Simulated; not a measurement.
Coupled-cluster diagnostics for B(SeMe2)H3 (C₂H₉BSe).

Geometry of the singlet (PBE0-D4/def2-SVP):

| atom | x (Å) | y (Å) | z (Å) |
| --- | --- | --- | --- |
| B1 | -1.1522 | 0.8143 | 1.1676 |
| Se2 | 0.6769 | 0.6346 | 0.2137 |
| C3 | 0.1242 | 0.4948 | -1.6338 |
| C4 | 1.0714 | -1.2355 | 0.5066 |
| H5 | -0.7011 | -0.2261 | -1.7027 |
| H6 | 0.9736 | 0.1949 | -2.2613 |
| H7 | -0.2315 | 1.4890 | -1.9340 |
| H8 | 0.1755 | -1.8266 | 0.2751 |
| H9 | 1.9265 | -1.5429 | -0.1094 |
| H10 | 1.3173 | -1.3444 | 1.5709 |
| H11 | -1.5134 | 1.9335 | 0.8372 |
| H12 | -0.8461 | 0.7204 | 2.3465 |
| H13 | -1.8213 | -0.1062 | 0.7234 |

Correlated methods freeze 12 core orbitals; core or outer-core shells of Se are correlated, in sets that lack core-valence functions.

Task: Estimate the CCSD(T) correlation energy, the shares of MP2 and (T), T1 and the reference's ⟨S²⟩ for: charge 0, singlet, own geometry in def2-TZVP; and the rough time on 4 threads of Arm Neoverse V2 on a shared host.

Result: 
```json
{"state": "charge 0, singlet, own geometry", "basis": "def2-TZVP", "correlation (eV)": "-22.780", "MP2 share (%)": "90.2", "(T) share (%)": "3.6", "T1": "0.010", "⟨S²⟩ (pure)": "0.00 (0.00)", "wall time": "72 s"}
```
Customary marks for T1 are 0.02 (closed shells), 0.045 (open shells) and about 0.05 (3d metals). T1 stays under 0.02 throughout.
